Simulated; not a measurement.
`[CH3][AlH][S]CF` + `OB(O)[TeH]` → `C[Te]B(O)O` + `FC[S][AlH2]`  (substitution at a C–Al bond)

Program: an electronic-structure code. Geometries: PBE0-D4/def2-TZVP. ΔE: electronic, gas phase. CCSD(T)/CBS is the MP2 limit (def2-TZVPP, def2-QZVPP) plus CCSD(T) − MP2 in def2-TZVPP, frozen cores. DFT in def2-TZVPP. B3LYP here is the variant with VWN-RPA as its local correlation; programs differ in this. Elements past krypton have def2 core potentials. For Te outer-core shells are correlated without core-valence functions, which leaves a few kJ/mol of doubt a bond. One conformer a species, not always the lowest. Close contacts that the SMILES don't draw, and that count in the energies: Al···F 2.00 Å in `FC[S][AlH2]`.

| level | ΔE (kJ/mol) | difference from CCSD(T)/CBS |
| --- | --- | --- |
| PBE0-D4 | 35.2 | 13.5 |
| B3LYP-D4 | 32.1 | 10.4 |
| ωB97X-V | 25.9 | 4.2 |
| PBE | 38.8 | 17.1 |
| SCS-MP2/def2-TZVPP | 19.7 | -2.0 |
| CCSD/def2-TZVPP | 26.0 | 4.3 |
| HF/def2-QZVPP | 30.9 | 9.2 |
| SCS-MP2/def2-QZVPP | 18.5 | -3.2 |
| HF/CBS(def2) | 30.7 | 9.0 |
| CCSD/CBS(def2) | 24.0 | 2.3 |
| CCSD(T)/CBS | 21.7 | 0 |

Largest T1 diagnostic among the species: 0.012.

In def2-TZVPP, CCSD(T) changes the Hartree–Fock value by −8.3 kJ/mol (the triples alone add −2.3 kJ/mol) and MP2 changes it by −11.1 kJ/mol. The D4 term adds −4.4 kJ/mol with B3LYP and −2.1 kJ/mol with PBE0; it sums over pairs of atoms, weighted by their polarisabilities, and B3LYP, whose exchange is more repulsive, gets the larger term.

CCSD(T)/CBS has its own doubt, a few kJ/mol and more with outer-core shells, so smaller differences from it don't rank the levels.

Wall-clock times of runs on species here (7 to 11 atoms): PBE0-D4/def2-TZVPP single point (4 runs), 1.2 to 3.1 s each; wB97X-V/def2-TZVPP single point (4 runs), 3.2 to 8.5 s each; PBE0-D4/def2-TZVP relaxation (4 runs), 13 s to 1.9 min each; CCSD(T)/def2-TZVPP single point (4 runs), 21 s to 4.8 min each. They ran on 2 to 4 threads of AMD EPYC 9R45 or Arm Neoverse V1 (where recorded). Some hosts were shared, so the times are rough. The program was a development build.
